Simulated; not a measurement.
Two structures, one formula

Two relaxed structures of C2H3NSi, singlet (PBE0-D4/def2-TZVP; forces vanish, vibrations not checked).

A:

```xyz
7
angstrom
C -0.5361 1.0854 1.1041
C -0.2133 0.1711 0.2223
N 0.0922 -0.6620 -0.5853
Si 0.2671 -1.9302 -1.7040
H -1.5365 1.1176 1.5147
H 0.1955 1.8138 1.4270
H 1.7311 -1.5958 -1.9788
```

B:

C1  (-0.509, 1.087, 1.093)
C2  (0.346, -1.514, -1.383)
N3  (0.478, -0.610, -0.690)
Si4  (1.049, 0.917, 0.342)
H5  (-1.397, 0.481, 0.942)
H6  (-0.650, 1.893, 1.812)
H7  (0.236, -2.356, -2.032)
(Å)

Computed with an electronic-structure code (basis: def2-TZVPP); correlated methods freeze the cores. B3LYP uses VWN-RPA correlation.

(1) Which structure is lower at CCSD(T), and by how much? (Judge from chemistry; the value comes from the calculation.)

No T1 diagnostic of these runs exceeds 0.020. The restricted Hartree–Fock reference is unstable towards an unrestricted one at one or more of these structures.

Answers

(1) The calculation gives: A, by 0.789 eV (electronic energy, against the other). By their contacts, A is C₂H₃NSi ([CH2][C][N][SiH]) and B is C₂H₃NSi ([CH][N][Si][CH2]).

All methods give the same order:

| method | E(B) − E(A) (eV) |
| --- | --- |
| PBE-D4 | 1.051 |
| r2SCAN-D4 | 1.071 |
| PBE0-D4 | 1.115 |
| B3LYP-D4 | 1.086 |
| wB97M-V | 1.003 |
| HF | 1.185 |
| MP2 | 0.698 |
| CCSD | 0.851 |
| CCSD(T) | 0.789 |

Labels in which every atom is bracketed show which atoms are joined, not bond orders.

For scale, one of the runs: CCSD(T)/def2-TZVPP, 177 basis functions, launched by `dft run in.yaml --threads 2 --pin off --events-out ev --progress --plain --max-ram 4352MiB`. Hardware: 2 CPU threads of an Arm Neoverse V2, shared host. Wall time 33 s; peak host memory 1.6 GiB.
